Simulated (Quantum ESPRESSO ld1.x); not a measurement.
Species: Pa3+. Configuration: [Hg] 5f3 6p5 (not the ground configuration). All-electron calculation, scalar-relativistic Kohn-Sham, exchange-only LDA, spin-polarised, spherical densities, point nucleus; open shells are filled with parallel spins first. Program: ld1.x of Quantum ESPRESSO 7.5.

Radial electron density D(r) = 4 pi r^2 rho(r):

r (bohr),D(r) (e/bohr),spin D(r)
0.001406,32.42,-0.000119
0.001937,47.38,-0.000153
0.002646,66.16,-0.000162
0.003614,88.08,-0.0000822
0.004938,109.9,0.000241
0.006746,126.2,0.00114
0.009216,130.8,0.00321
0.01259,123.2,0.00731
0.01734,115.1,0.0141
0.02369,127.0,0.0211
0.03236,160.3,0.0213
0.04421,178.0,0.00765
0.06039,154.6,-0.00538
0.08251,142.9,0.0286
0.1127,169.3,0.125
0.1552,143.1,0.266
0.2121,103.6,0.476
0.2897,121.9,0.455
0.3958,88.35,0.0513
0.5407,43.99,0.296
0.7387,35.39,1.24
1.009,21.12,2.15
1.39,11.01,2.62
1.899,5.948,1.83
2.594,1.809,0.636
3.544,0.2355,0.104
4.841,0.01211,0.00790
6.614,0.0002406,0.000215

D(r) has 4 maxima, at r = 0.00878, 0.0432, 0.120, 0.297 bohr, and minima at 0.0176, 0.0762, 0.212 bohr, inside which lie 1.85, 10.88, 30.07 electrons.

The calculation behind this needed 1.8 s of wall time on one thread (processor not recorded).
